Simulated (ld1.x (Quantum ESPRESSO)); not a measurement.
terbium TM: all-electron and pseudo phase curves

Tb, norm-conserving Troullier–Martins (Kleinman–Bylander form), made with ld1.x (Quantum ESPRESSO) 7.5 (revPBE, non-relativistic). Core [Kr] 4d10, reference 4f9 5s2 5p6 5d0 6s2 6p0. Waves: 5s (bound): rc 2.05 bohr; 5p (bound): rc 1.50 bohr; 4f (bound): rc 1.40 bohr; 5d (bound, empty): rc 2.60 bohr. Local part: the d channel. Core correction: a·sin(br)/r model core inside 1.40 bohr.

Occupied shells without a wave of their own: 6s. They enter only through the test configuration that unscreens the potential, and ld1.x also counts them in the model core charge.

The phase is arctan(r·u′/u) with u = r·R(r), unwrapped; energies in Ry, scanned from -5 to 5 Ry. A pole is an energy at which the radial function vanishes at the test radius. The pseudo phase is shifted by a multiple of π to meet the all-electron one at the reference energy, and phase errors are pseudo minus all-electron; the curves can meet again beyond the range given. Levels narrower than the energy grid can be missing from the lists of poles.

Question: For each channel, where are the poles, and over which energies does the pseudopotential scatter like the atom?

Answer:

```json
{"channel": "s", "radius (bohr)": "2.84", "reference energy (Ry)": "-3.02", "poles, all-electron": "-2.92, 3.34", "poles, pseudo": "-2.92, 3.32", "unbroken range about the reference energy with phases within 0.05 rad": "below 0.4", "phase error 1 Ry above the reference energy (rad)": "+0.001"}
{"channel": "p", "radius (bohr)": "2.84", "reference energy (Ry)": "-1.77", "poles, all-electron": "-1.55, 4.45", "poles, pseudo": "-1.54", "unbroken range about the reference energy with phases within 0.05 rad": "below 0.6", "phase error 1 Ry above the reference energy (rad)": "+0.004"}
{"channel": "d", "radius (bohr)": "2.84", "reference energy (Ry)": "-0.14", "poles, all-electron": "0.74", "poles, pseudo": "0.74", "unbroken range about the reference energy with phases within 0.05 rad": "below 2.8", "phase error 1 Ry above the reference energy (rad)": "-0.001"}
{"channel": "f", "radius (bohr)": "2.84", "reference energy (Ry)": "-0.49", "poles, all-electron": "-0.47, 3.64", "poles, pseudo": "-0.47, 4.09", "unbroken range about the reference energy with phases within 0.05 rad": "below 1.1", "phase error 1 Ry above the reference energy (rad)": "+0.011"}
```

Note: ghost state, extra bound levels that the all-electron valence spectrum of the same l lacks: p at -268.4 eV. A true bound ghost makes a file unfit for plane-wave use. ld1.x takes every shell without a wave as core, so the model core holds the 6s electrons as well and exchange and correlation see them twice. This cancels in the reference configuration, but the file is broken for other ones, and its errors say nothing about a proper core correction.

Phases in the p channel:

| E (Ry) | all-electron | pseudo |
| --- | --- | --- |
| -5.00 | 1.397 | 1.397 |
| -4.74 | 1.391 | 1.391 |
| -4.48 | 1.384 | 1.384 |
| -4.22 | 1.376 | 1.376 |
| -3.96 | 1.367 | 1.367 |
| -3.70 | 1.355 | 1.356 |
| -3.44 | 1.341 | 1.342 |
| -3.18 | 1.324 | 1.324 |
| -2.92 | 1.299 | 1.300 |
| -2.66 | 1.261 | 1.262 |
| -2.40 | 1.189 | 1.191 |
| -2.14 | 0.980 | 0.984 |
| -1.88 | -0.628 | -0.626 |
| -1.62 | -1.512 | -1.512 |
| -1.36 | -1.659 | -1.657 |
| -1.10 | -1.726 | -1.723 |
| -0.84 | -1.773 | -1.769 |
| -0.58 | -1.815 | -1.809 |
| -0.32 | -1.860 | -1.851 |
| -0.06 | -1.913 | -1.899 |
| 0.20 | -1.982 | -1.960 |
| 0.46 | -2.082 | -2.042 |
| 0.72 | -2.239 | -2.165 |
| 0.98 | -2.515 | -2.365 |
| 1.24 | -3.001 | -2.711 |
| 1.50 | -3.603 | -3.241 |
| 1.76 | -4.023 | -3.759 |
| 2.02 | -4.256 | -4.087 |
| 2.28 | -4.391 | -4.276 |
| 2.54 | -4.477 | -4.392 |
| 2.80 | -4.537 | -4.469 |
| 3.06 | -4.581 | -4.524 |
| 3.32 | -4.616 | -4.565 |
| 3.58 | -4.644 | -4.598 |
| 3.84 | -4.667 | -4.624 |
| 4.10 | -4.688 | -4.646 |
| 4.36 | -4.706 | -4.665 |
| 4.62 | -4.723 | -4.681 |
| 4.88 | -4.739 | -4.696 |

Timing: the calculation behind this took 1.4 s (wall time) on one thread (processor not recorded).
